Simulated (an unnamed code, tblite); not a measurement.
Removing an electron: trans-Ni(CN)2(CNMe)2 (C6H6N4Ni). Charge 0, multiplicity 1. Geometry: PBE-D4/def2-SVP. The unnamed code, gas phase; energy differences of separate SCF runs; the oxidised species was run as a doublet alone.

Cartesian coordinates in Å:
```
Ni 0.003 -0.001 -0.004
C -0.921 -0.936 1.319
N -1.506 -1.530 2.152
C 1.393 0.226 1.129
N 2.296 0.375 1.866
C 3.378 0.548 2.751
H 3.302 1.535 3.251
H 4.336 0.505 2.195
H 3.369 -0.246 3.525
C 0.929 0.932 -1.328
N 1.517 1.515 -2.166
C -1.389 -0.225 -1.134
N -2.295 -0.371 -1.868
C -3.384 -0.544 -2.744
H -3.235 -1.459 -3.353
H -3.468 0.326 -3.425
H -4.325 -0.649 -2.167
```

The xTB rows come from tblite.

```
               level  −HOMO (eV)  vertical IE (eV)  −LUMO (eV)  HOMO–LUMO gap (eV)                                  remarks
            GFN1-xTB       10.80             13.68        8.35                2.45                                        –
            GFN2-xTB       10.24             12.85        8.04                2.20                                        –
    PBE-D4/def2-TZVP        6.05              8.85        2.86                3.19  restricted SCF unstable in HF (singlet)
 r2SCAN-D4/def2-TZVP        6.27              8.88        2.76                3.51  restricted SCF unstable in HF (singlet)
   PBE0-D4/def2-TZVP        7.75              9.06        1.99                5.76  restricted SCF unstable in HF (singlet)
r2SCAN0-D4/def2-TZVP        7.97              8.89        1.94                6.03  restricted SCF unstable in HF (singlet)
```

Relaxing the oxidised species (PBE-D4/def2-SVP) changes its energy by -0.07 eV at PBE-D4/def2-TZVP, so the adiabatic ionisation energy to this nearest minimum is 8.78 eV. At PBE0-D4/def2-TZVP it is 8.97 eV.  Run but left out: HF/def2-TZVP (singlet: restricted singlet, unstable towards broken spin symmetry); PBE-QIDH/def2-TZVP (singlet: restricted singlet, unstable in another Hartree–Fock run and untested here).  Raw xTB energy differences between charge states are shifted by several eV; the methods need an empirical correction for them.

Run times (inputs of 17 atoms), wall time, on AMD EPYC 7R13: PBE0-D4/def2-TZVP single point in the unnamed code (2 runs), 30 to 40 s each on one NVIDIA H100 GPU, with 2 threads. The times give a sense of scale. The hosts and some GPUs were shared with other jobs. The unnamed code was a development build.
